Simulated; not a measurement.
The multiplicity was assumed; other spin states weren't computed. def2 core potentials replace the inner electrons of W.

Method: the program with r2SCAN-D4/def2-SVP. No frequencies were computed at this level.

Input:
```yaml
crystal:
  periodic: [false, false, false]
  atoms:
    - { symbol: W, position_ang: [0.0196, -0.0242, 0.0036] }
    - { symbol: Si, position_ang: [2.3935, -0.0032, 1.1973] }
    - { symbol: Si, position_ang: [1.179, 2.0775, 1.1908] }
    - { symbol: Si, position_ang: [-1.1676, 2.0821, 1.1959] }
    - { symbol: Si, position_ang: [-2.4036, -0.0053, 1.1889] }
    - { symbol: Si, position_ang: [-1.2047, -2.0723, 1.197] }
    - { symbol: Si, position_ang: [1.2088, -2.0791, 1.1997] }
    - { symbol: Si, position_ang: [2.4147, 0.0068, -1.2056] }
    - { symbol: Si, position_ang: [1.1974, 2.0852, -1.1812] }
    - { symbol: Si, position_ang: [-1.2035, 2.0774, -1.1905] }
    - { symbol: Si, position_ang: [-2.4096, -0.0016, -1.1917] }
    - { symbol: Si, position_ang: [-1.195, -2.0762, -1.1939] }
    - { symbol: Si, position_ang: [1.1709, -2.0669, -1.2102] }
basis:
  gaussian: { orbitals: def2-svp }
hamiltonian:
  xc: r2scan
  dispersion: d4
relax:
  max_steps: 150
```

Output:

```
Functional definition: r2SCAN
2659 factors; their error is unknown
mean field evaluation 1: about -96308.1206 eV, gradient 7.7e1 eV
mean field evaluation 2: about -96122.1176 eV, gradient 2.2e2 eV
mean field evaluation 4: about -96299.6191 eV, gradient 8.2e1 eV
mean field evaluation 8: about -96323.4716 eV, gradient 1.2e0 eV
mean field evaluation 16: about -96323.0990 eV, gradient 1.6e-2 eV
mean field -96323.09896697 eV, -3539.8085968946 hartree, gradient 2.4e-5 eV, S^2 0.000000; 0 other end points of the search recorded, 0 dependent functions left out
reference -96323.09897913 eV, -3539.8085973414 hartree; 91, 91 occupied and 157, 157 virtual orbitals, 2659 factors
relax step   1: F+E_penalty+E_count = -96323.46897795 eV  Δ(F+E_penalty+E_count) = +0.000e0 eV  max|allowed force component| = 3.831e-1 eV/Å  Δτ_max = 0.0000 Å  (44 SCF iters, accepted)
these checks for a lower state are left out or cut short: starts, cluster_reference, orbital_swaps, neighbouring_geometries, increment
2659 factors; their error is unknown
mean field evaluation 32: about -96323.1639 eV, gradient 5.2e-4 eV
mean field -96323.16386449 eV, -3539.8109818345 hartree, gradient 1.7e-5 eV, S^2 0.000000; 0 other end points of the search recorded, 0 dependent functions left out
reference -96323.16387663 eV, -3539.8109822805 hartree; 91, 91 occupied and 157, 157 virtual orbitals, 2659 factors
relax step   2: F+E_penalty+E_count = -96323.53462200 eV  Δ(F+E_penalty+E_count) = -6.564e-2 eV  max|allowed force component| = 1.438e-1 eV/Å  Δτ_max = 0.0379 Å  (47 SCF iters, accepted)
these checks for a lower state are left out or cut short: starts, cluster_reference, orbital_swaps, neighbouring_geometries, increment
2659 factors; their error is unknown
mean field -96323.16567883 eV, -3539.8110485104 hartree, gradient 2.0e-5 eV, S^2 0.000000; 0 other end points of the search recorded, 0 dependent functions left out
reference -96323.16569097 eV, -3539.8110489565 hartree; 91, 91 occupied and 157, 157 virtual orbitals, 2659 factors
relax step   3: F+E_penalty+E_count = -96323.53646428 eV  Δ(F+E_penalty+E_count) = -1.842e-3 eV  max|allowed force component| = 5.133e-2 eV/Å  Δτ_max = 0.0339 Å  (42 SCF iters, accepted)
these checks for a lower state are left out or cut short: starts, cluster_reference, orbital_swaps, neighbouring_geometries, increment
2659 factors; their error is unknown
mean field -96323.16881231 eV, -3539.8111636636 hartree, gradient 2.4e-5 eV, S^2 0.000000; 0 other end points of the search recorded, 0 dependent functions left out
reference -96323.16882445 eV, -3539.8111641097 hartree; 91, 91 occupied and 157, 157 virtual orbitals, 2659 factors
relax step   4: F+E_penalty+E_count = -96323.53959234 eV  Δ(F+E_penalty+E_count) = -3.128e-3 eV  max|allowed force component| = 2.628e-3 eV/Å  Δτ_max = 0.0258 Å  (39 SCF iters, accepted)
2659 factors; their error is unknown
mean field evaluation 64: about -96323.1688 eV, gradient 6.1e-3 eV
mean field -96323.16881231 eV, -3539.8111636636 hartree, gradient 2.3e-5 eV, S^2 0.000000; 1 other end points of the search recorded, 0 dependent functions left out
reference -96323.16882445 eV, -3539.8111641097 hartree; 91, 91 occupied and 157, 157 virtual orbitals, 2659 factors
Total energy: -96323.53960448 eV, -3539.8247900243 hartree
Atom 0 at    -0.000013     0.000008    -0.000074 Å, force     0.000118     0.000010     0.000567 eV/Å
Atom 1 at     2.379914    -0.002415     1.204114 Å, force    -0.000968    -0.000138     0.001086 eV/Å
Atom 2 at     1.190921     2.056550     1.209053 Å, force     0.000805     0.001395    -0.000993 eV/Å
Atom 3 at    -1.186762     2.057704     1.212604 Å, force    -0.000268     0.000323    -0.001635 eV/Å
Atom 4 at    -2.376161    -0.001097     1.210031 Å, force    -0.001118    -0.000052    -0.000372 eV/Å
Atom 5 at    -1.188627    -2.060882     1.205492 Å, force     0.000928     0.000155     0.000157 eV/Å
Atom 6 at     1.189123    -2.060448     1.203942 Å, force     0.001121    -0.001991    -0.002628 eV/Å
Atom 7 at     2.375700     0.001016    -1.210856 Å, force     0.001400     0.000196     0.001577 eV/Å
Atom 8 at     1.187908     2.060894    -1.206073 Å, force     0.000375    -0.000075     0.001230 eV/Å
Atom 9 at    -1.189780     2.061290    -1.202410 Å, force    -0.000243     0.000257    -0.000727 eV/Å
Atom 10 at    -2.379441     0.002579    -1.205003 Å, force     0.000167    -0.000049     0.001034 eV/Å
Atom 11 at    -1.190290    -2.056519    -1.209600 Å, force    -0.001423    -0.001366     0.001690 eV/Å
Atom 12 at     1.187408    -2.058481    -1.211120 Å, force    -0.000894     0.001336    -0.000987 eV/Å
Dipole moment:     0.000005     0.000024     0.000099 e Å
```

Cost: very roughly 6 core-minutes.
